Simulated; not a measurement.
Results of a calculation; reference values are marked as such.
All-electron atom: Fl I in [Rn] 5f14 6d10 7s(up 1, down 1) 7p2 (a chosen configuration; the ground configuration is not known).

Code: a radial shooting solver on a logarithmic mesh with Libxc functionals. Model: scalar-relativistic Kohn-Sham, PBE, spin-polarised, spherical densities, finite nucleus; open shells are filled with parallel spins first (spin-orbit coupling, left out, can overturn this in heavy ions); Fermi nuclear charge, rms radius 6.1 fm (estimated from 0.836 A^(1/3) + 0.57 fm).

Energy parts (eV):
part                       energy
total                 -1339639.05
kinetic                1802134.42
electron-nucleus      -3596158.23
Hartree                 473608.48
exchange-correlation    -19223.71

Orbitals (lengths in bohr, moments of r in powers of bohr):
| orbital | occ. | eigenvalue (eV) | <r^2> |
|---|---|---|---|
| 1s up | 1 | -201827.7 | 0.0001318 |
| 1s down | 1 | -201827.7 | 0.0001318 |
| 2s up | 1 | -41462.05 | 0.001911 |
| 2s down | 1 | -41462.05 | 0.001911 |
| 2p up | 3 | -30732.38 | 0.002035 |
| 2p down | 3 | -30732.38 | 0.002035 |
| 3s up | 1 | -11163.14 | 0.01249 |
| 3s down | 1 | -11163.13 | 0.01249 |
| 3p up | 3 | -8308.520 | 0.01526 |
| 3p down | 3 | -8308.514 | 0.01526 |
| 3d up | 5 | -6640.190 | 0.01310 |
| 3d down | 5 | -6640.186 | 0.01310 |
| 4s up | 1 | -3218.749 | 0.05575 |
| 4s down | 1 | -3218.741 | 0.05575 |
| 4p up | 3 | -2296.002 | 0.07157 |
| 4p down | 3 | -2295.994 | 0.07157 |
| 4d up | 5 | -1661.836 | 0.07731 |
| 4d down | 5 | -1661.829 | 0.07731 |
| 4f up | 7 | -1082.135 | 0.06955 |
| 4f down | 7 | -1082.127 | 0.06955 |
| 5s up | 1 | -850.8472 | 0.2136 |
| 5s down | 1 | -850.8336 | 0.2136 |
| 5p up | 3 | -542.4766 | 0.2898 |
| 5p down | 3 | -542.4643 | 0.2898 |
| 5d up | 5 | -309.9621 | 0.3700 |
| 5d down | 5 | -309.9455 | 0.3700 |
| 6s up | 1 | -162.2850 | 0.8673 |
| 6s down | 1 | -162.2474 | 0.8674 |
| 5f up | 7 | -98.3482 | 0.5238 |
| 5f down | 7 | -98.3246 | 0.5238 |
| 6p up | 3 | -77.4225 | 1.367 |
| 6p down | 3 | -77.3955 | 1.365 |
| 6d up | 5 | -17.1535 | 2.776 |
| 6d down | 5 | -16.9285 | 2.713 |
| 7s up | 1 | -15.7030 | 5.359 |
| 7s down | 1 | -14.9808 | 5.220 |
| 7p up | 2 | -3.6285 | 14.67 |
| 7p down | 0 | -2.4538 | 14.50 |

The highest occupied level is 7p up at -3.628 eV. The spin density at the nucleus is -110.5 e/bohr^3 (1s -2.4, 2s 1.3, 3s 0.6, 4s 0.0, 5s 0.7, 6s 2.5, 7s -113.2). The electron density at the nucleus is 4.888e+07 e/bohr^3 (large components only). The density falls to 0.001 e/bohr^3 at r = 4.83 bohr. Spin moment in Bohr magnetons: 2.

Cost: the calculation behind this took 0.37 s (wall time) on one thread (processor not recorded).
